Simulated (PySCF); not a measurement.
Numbering as in the mapped SMILES `[CH3:1][Si@H:2]1[Si@H:3]([Cl:4])[SiH2:5][Si@@H:6]1[Cl:7]`. Each H is labelled by its parent atom. Ha(Si5) is cis to C1 on the ring; Hb(Si5) is trans to C1 on the ring.

Single conformer, relativity neglected, isolated molecule, equivalent nuclei averaged. GFN2-xTB structure; GIAO PBE0/pcSseg-1 shieldings; PySCF 2.14.

δ = σ(ref) − σ, references computed at the same level: 13C (σ = 186.93 ppm), 1H (σ = 31.72 ppm), 29Si (σ = 349.16 ppm) against TMS; 35Cl (σ = 949.78 ppm) vs HCl.

| atoms | nucleus | count | Hirshfeld charge | δ (ppm) |
| --- | --- | --- | --- | --- |
| H(C1) | 1H | 3 | 0.04 | 0.22 |
| C1 | 13C | 1 | -0.21 | -8.3 |
| Si3/Si6 | 29Si | 2 | 0.18 | 7.1 |
| Si5 | 29Si | 1 | 0.14 | -78.4 |
| H(Si3)/H(Si6) | 1H | 2 | -0.07 | 6.15 |
| Hb(Si5) | 1H | 1 | -0.06 | 4.39 |
| Cl4/Cl7 | 35Cl | 2 | -0.14 | ? |
| Ha(Si5) | 1H | 1 | -0.07 | ? |
| H(Si2) | 1H | 1 | -0.06 | 5.11 |
| Si2 | 29Si | 1 | 0.19 | ? |

Task: Complete the table.

Result: 
- Ha(Si5): 4.26 ppm, hydrogen on a silicon bonded to 2 Si, in a 4-membered ring
- Si2: -24.2 ppm, silicon bonded to C, 2 Si, H, in a 4-membered ring
- Cl4/Cl7: -91 ppm, chlorine bonded to Si

Shifts are as computed. Against solution values, carbons near 30 ppm lie about +3 ppm off and those near 130 ppm about +5 ppm. Of 1309 compounds with measured shifts, 239 miss one by over three times the rms of a fit or turn the order of signals round; such compounds aren't used in these exercises.

Timing: the PBE0/pcSseg-1 NMR shielding run behind this (15 atoms in its input) took 40 s on one thread of Arm Neoverse V2, with a peak memory of 0.91 GiB. The host was shared with other jobs.
